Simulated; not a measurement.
In(PMe3)Cl3 (C₃H₉Cl₃InP). The state is a singlet with charge 0. Geometry PBE0-D4/def2-SVP, basis def2-TZVP.

| run | HOMO (eV) | LUMO (eV) |
| --- | --- | --- |
| A | -10.24 | 0.67 |
| B | -7.98 | -1.40 |
| C | -6.70 | -2.17 |
| D | -6.75 | -2.29 |

In the def2 sets In takes a core potential; there is no spin–orbit coupling.

**Question.** The runs used PBE, PBE0, revPBE, ωB97X-V. Estimate which is which.

**Answer.** A ωB97X-V (range-separated); B PBE0 (25 % exact exchange); C revPBE (0 % exact exchange); D PBE (0 % exact exchange). Exact exchange lowers occupied and raises empty levels; among semilocal functionals meta-GGAs tend to open the gap a little, and such runs are hard to tell apart. The gap grows from 4.46 eV (PBE) to 10.92 eV (ωB97X-V).

Timing: 4 timed runs behind this (inputs of 17 atoms) needed 23 to 86 s of wall time each, on 4 threads of Intel Xeon at 2.5 GHz. The hosts were shared with other jobs. The program was a development build.
